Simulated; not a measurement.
**What each rung costs, and what it gives**

Saddle point of C$_{2}$H$_{10}$OSi, closed shell (CH₆OSi ([CH3][O][SiH3]) + CH₄ → C₂H₈OSi (CO[SiH2]C) + H₂; bonds formed: Si1–C8, H2–H7; bonds broken: Si1–H2, H7–C8), PBE0-D4/def2-TZVP structure:

Si1  (-0.452, 0.500, 0.030)
H2  (1.100, -0.249, 0.144)
O3  (-1.034, -0.837, 0.803)
C4  (-0.369, -1.616, 1.765)
H5  (-1.733, 0.788, -0.674)
H6  (-0.010, 1.633, 0.875)
H7  (0.966, 0.302, -0.752)
C8  (0.491, 1.123, -1.815)
H9  (0.680, -1.789, 1.495)
H10  (-0.875, -2.581, 1.835)
H11  (-0.396, -1.134, 2.747)
H12  (-0.002, 0.527, -2.584)
H13  (1.557, 1.203, -2.066)
H14  (0.075, 2.131, -1.800)
(Å)

Barriers are electronic and count from the start structure reached by relaxing down the imaginary mode.

Program: an electronic-structure code. Basis: as named in each row. Cores are frozen in the correlated methods. B3LYP uses VWN-RPA correlation. Extrapolation: Hartree–Fock as exp(−7.88 √X), correlation as X^−2.97.

Times are rough, for one single point on 8 threads of a shared host (Intel Xeon 6975P-C).

The estimate by CCSD(T) at an estimated basis limit (MP2 extrapolated from triple and quadruple zeta, plus CCSD(T) − MP2 in triple zeta) is 302.7 kJ/mol.

| method | basis | time (s) | barrier (kJ/mol) | method less estimate |
| --- | --- | --- | --- | --- |
| HF | STO-3G | under 1 | 652.1 | 349.4 |
| PBE-D4 | STO-3G | under 1 | 434.6 | 131.9 |
| SPW92 | def2-SVP | under 1 | 222.0 | -80.7 |
| B3LYP-D4 | 6-31G | under 1 | 359.4 | 56.7 |
| PBE-D4 | def2-SVP | under 1 | 261.0 | -41.7 |
| PBE0-D4 | def2-SVP | under 1 | 283.6 | -19.2 |
| SPW92 | def2-TZVPP | under 1 | 217.6 | -85.2 |
| PBE-D4 | def2-TZVPP | under 1 | 257.1 | -45.7 |
| BLYP-D4 | def2-TZVPP | under 1 | 287.0 | -15.8 |
| B3LYP-D4 | def2-TZVPP | under 1 | 300.9 | -1.9 |
| BHLYP-D4 | def2-TZVPP | under 1 | 325.9 | 23.1 |
| wB97M-V | def2-SVP | 1 | 300.4 | -2.3 |
| PBE0-D4 | def2-TZVPP | 1 | 277.3 | -25.4 |
| r2SCAN-D4 | def2-TZVPP | 1 | 274.3 | -28.5 |
| CAM-B3LYP-D4 | def2-TZVPP | 1 | 307.9 | 5.2 |
| r2SCAN0-D4 | def2-TZVPP | 1 | 288.2 | -14.5 |
| CCSD(T) | def2-SVP | 1 | 331.4 | 28.7 |
| B2PLYP | def2-TZVPP | 2 | 308.8 | 6.1 |
| RPA on PBE | def2-TZVPP | 2 | 310.5 | 7.7 |
| PBE-QIDH | def2-TZVPP | 2 | 295.2 | -7.6 |
| B97M-V | def2-TZVPP | 2 | 285.3 | -17.4 |
| wB97X-V | def2-TZVPP | 2 | 304.5 | 1.8 |
| wB97M-V | def2-TZVPP | 2 | 297.4 | -5.3 |
| MP2 | def2-QZVPP | 8 | 298.6 | -4.1 |
| CCSD(T) | def2-TZVPP | 26 | 307.4 | 4.7 |

All methods are single points on the PBE0-D4 structures.

T1 diagnostic: at most 0.012.

Labels in which every atom is bracketed show which atoms are joined, not bond orders.
